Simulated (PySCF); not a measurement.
Atom-mapped SMILES (the numbers label the heavy atoms): `[CH3:1][N:2]([CH3:3])[c:4]1[cH:5][cH:6][cH:7][n:8][cH:9]1` (H(Xn): hydrogen on atom n).

GIAO PBE0/pcSseg-1 shifts (PySCF 2.14, gas phase, non-relativistic, equivalent atoms averaged), each against references optimised in the same way as the molecule (TMS, NH3).

On the GFN2-xTB geometry: C4 147.0, C7 142.9, C9 137.6, C6 128.3, C5 120.0, C1/C3 42.2, N8 362.7, N2 61.4, H(C7) 8.34, H(C9) 8.24, H(C6) 7.27, H(C5) 6.81, H(C1)/H(C3) 3.10 ppm.

Problem. What changes on the PBE0-D3(BJ)/def2-SVP geometry?

Solution. 
| atoms | δ (ppm) | change |
| --- | --- | --- |
| C4 | 146.0 | -1.0 |
| C7 | 142.5 | -0.4 |
| C9 | 137.0 | -0.6 |
| C6 | 128.2 | -0.1 |
| C5 | 119.4 | -0.6 |
| C1/C3 | 40.6 | -1.6 |
| N8 | 365.4 | +2.7 |
| N2 | 60.8 | -0.6 |
| H(C7) | 8.18 | -0.16 |
| H(C9) | 8.04 | -0.20 |
| H(C6) | 7.05 | -0.22 |
| H(C5) | 6.63 | -0.18 |
| H(C1)/H(C3) | 2.92 | -0.18 |

Bonds between heavy atoms that differ most (equivalent bonds averaged): C9–C4 1.408 → 1.417 Å, N8–C9 1.315 → 1.324 Å, C6–C7 1.386 → 1.393 Å, C7–N8 1.323 → 1.330 Å, C5–C6 1.382 → 1.389 Å. Mean change of bonds to hydrogen: C–H +0.011 Å.

Of two timed runs behind this (PBE0/pcSseg-1 NMR shielding; inputs of 19 atoms), the shorter took 28 s of wall time and the longer 35 s, on one thread (processor not recorded).
